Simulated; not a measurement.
```yaml
crystal:
  periodic: [false, false, false]
  atoms:
    - {symbol: Cu, position_ang: [0.000052, 0.000031, 0.000004]}
    - {symbol: I, position_ang: [-0.015659, -0.019688, 2.403254]}
    - {symbol: I, position_ang: [0.015607, 0.019657, -2.403259]}
basis:
  gaussian: {orbitals: def2-TZVP, initial_orbitals: start.molden}
magnetization: {spin_polarized: true, initial_magnetization: 1}
hamiltonian: {xc: pbe}
correlation: {method: rpa, frozen_orbitals: {Cu: 9, I: 4}}
scf: {omitted_lower_state_checks: [starts]}
```

The file start.molden holds the orbitals of an earlier run on this structure, at another level or in another basis.

```sh
$ dft run in.yaml --threads 4 --pin off --events-out ev --progress --plain --max-ram 3916MiB
```

Output, abridged:

```
Functional definition: PBE
1433 factors; integrals over basis functions are off by at most 3.2e-4 eV
mean field evaluation 1: about -60838.1791 eV, gradient 6.5e0 eV
mean field evaluation 2: about -60838.3118 eV, gradient 2.4e-1 eV
mean field evaluation 4: about -60838.3109 eV, gradient 3.0e-3 eV
mean field evaluation 8: about -60838.3109 eV, gradient 6.4e-6 eV
mean field -60838.31090930 eV, -2235.7666882284 hartree, gradient 6.4e-6 eV, S^2 0.751764; 0 other end points of the search recorded, 0 dependent functions left out
17 core orbitals not correlated: weight in the atoms' cores, before any rotation towards them, 1.000 or more for the frozen orbitals, at most 0.000 for the correlated occupied ones
reference -60742.49125420 eV, -2232.2453808523 hartree; 23, 22 occupied and 105, 106 virtual orbitals, 1433 factors
Error: the energy between an occupied orbital and the lowest state that it is excited into in its spin channel is -0.0135 eV and must be positive: a state without a gap has no random-phase energy
```

Can the result of this run be used?

No. The run stopped with an error. The reference has no gap: an occupied orbital lies above an empty one, and the correlation energy can't be formed.

Timing: the calculation behind this (3 atoms in its input) lasted 3.7 s of wall time on 4 threads of Intel Xeon Platinum 8488C. The host was shared, and the program was a development build.
